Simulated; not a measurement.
Reading a saddle point

A first-order saddle point of CH8AlNO, closed shell, PBE0-D4/def2-TZVP, with one imaginary mode of 1227i cm⁻¹:

Al1  (-0.168, 0.130, -0.377)
N2  (1.461, 0.604, 0.484)
C3  (-1.060, -1.445, 0.321)
O4  (-0.286, 0.527, -2.028)
H5  (0.371, 1.398, 0.794)
H6  (-0.610, 1.600, 0.620)
H7  (1.861, 0.046, 1.226)
H8  (2.196, 1.106, 0.004)
H9  (-1.008, -1.497, 1.413)
H10  (-0.606, -2.359, -0.073)
H11  (-2.117, -1.465, 0.042)
H12  (-0.034, 1.356, -2.427)
(Å)

Program: an electronic-structure code. Basis: def2-TZVPP and def2-QZVPP. Cores are frozen in the correlated methods. Extrapolation: Hartree–Fock as exp(−7.88 √X), correlation as X^−2.97.

Q: Which contacts change along the imaginary mode, and what lies on either side? (Judge from chemistry; the calculation decides.)

A: Computed: The step is CH₆AlNO ([CH3][Al]([NH2])[OH]) + H₂ → CH₅AlO ([CH3][AlH][OH]) + NH₃ (still joined by a long Al–N bond), with the molecules in contact on both sides. Shortening one way: Al1–H6, N2–H5; lengthening the same way: Al1–N2, H5–H6.
```csv
pair,one side (Å),saddle (Å),other side (Å)
Al1–H6,2.72,1.83,1.61
N2–H5,3.18,1.38,1.01
Al1–N2,1.77,1.90,2.05
H5–H6,0.75,1.02,2.88
```

Q: Which side is lower, and how far does the saddle lie above each? (To be estimated.)

A: The calculation gives: The side with Al1–H6, N2–H5 short is lower by 0.344 eV; the saddle lies 1.368 eV above it and 1.023 eV above the other (CCSD(T) at an estimated basis limit (MP2 extrapolated from triple and quadruple zeta, plus CCSD(T) − MP2 in triple zeta); electronic energies).

T1 diagnostic: at most 0.011.

Labels in which every atom is bracketed show which atoms are joined, not bond orders.

For scale, one of the runs: CCSD(T)/def2-TZVPP, 247 basis functions (an equivalent command: `dft run in.yaml --threads 4`). Time: 110 s of wall clock on 4 CPU threads; the host was shared. Peak host memory: 5.1 GiB.
